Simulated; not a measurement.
Values are calculated unless marked as measured or tabulated.
Gd27+, configuration [Kr] 5p1 (not the ground configuration).

Code: a radial shooting solver on a logarithmic mesh with Libxc functionals. Model: scalar-relativistic Kohn-Sham, exchange-only LDA, spin-polarised, spherical densities, point nucleus; open shells are filled with parallel spins first (spin-orbit coupling, left out, can overturn this in heavy ions).

Energy parts (hartree):
total: -10897.2513
kinetic: 11731.6720
electron-nucleus: -25293.4192
Hartree: 2865.5783
exchange: -201.0824

Orbitals (lengths in bohr, moments of r in powers of bohr; <r^-3> diverges for s and p1/2; r(max) is where P^2 peaks):
orbital  occ.  eigenvalue (hartree)   r(max)  <r^-3>  <1/r>      <r>
1s up       1             -1873.760  0.01393       -  71.60  0.02192
1s down     1             -1873.749  0.01393       -  71.60  0.02192
2s up       1             -338.0414  0.07905       -  16.62  0.09328
2s down     1             -338.0344  0.07905       -  16.62  0.09328
2p up       3             -304.7429  0.06395   11420  15.52  0.08234
2p down     3             -304.7334  0.06395   11420  15.52  0.08234
3s up       1             -100.2687   0.2234       -  6.154   0.2425
3s down     1             -100.2582   0.2234       -  6.154   0.2425
3p up       3             -89.94821   0.2189    2452  5.796   0.2404
3p down     3             -89.93687   0.2189    2452  5.796   0.2404
3d up       5             -76.53322   0.1783   332.8  5.508   0.2178
3d down     5             -76.52268   0.1783   332.9  5.508   0.2177
4s up       1             -42.76156   0.4907       -  2.863   0.5055
4s down     1             -42.73168   0.4906       -  2.865   0.5051
4p up       3             -38.99764   0.5040   715.1  2.700   0.5202
4p down     3             -38.96401   0.5039   716.6  2.704   0.5195
4d up       0             -33.94783   0.5028   92.30  2.520   0.5259
4d down     0             -33.91008   0.5026   92.61  2.525   0.5249
5s up       0             -23.50417   0.9069       -  1.610   0.8901
5s down     0             -23.30040   0.9031       -  1.620   0.8866
5p up       1             -21.84768   0.9431   290.5  1.532   0.9228
5p down     0             -21.63386   0.9390   294.1  1.540   0.9196

The highest occupied level is 5p up at -594.51 eV. The configuration is held as typed, so some empty levels lie below it. Spin moment in Bohr magnetons: 1. Summed over all electrons, <r^2> = 4.521 bohr^2, which gives a Langevin (diamagnetic) susceptibility term of -3.58 x 10^-6 cm^3/mol. The density falls to 0.001 e/bohr^3 at r = 1.71 bohr.

Time and hardware: the calculation behind this took 0.19 s of wall time on one thread (processor not recorded).
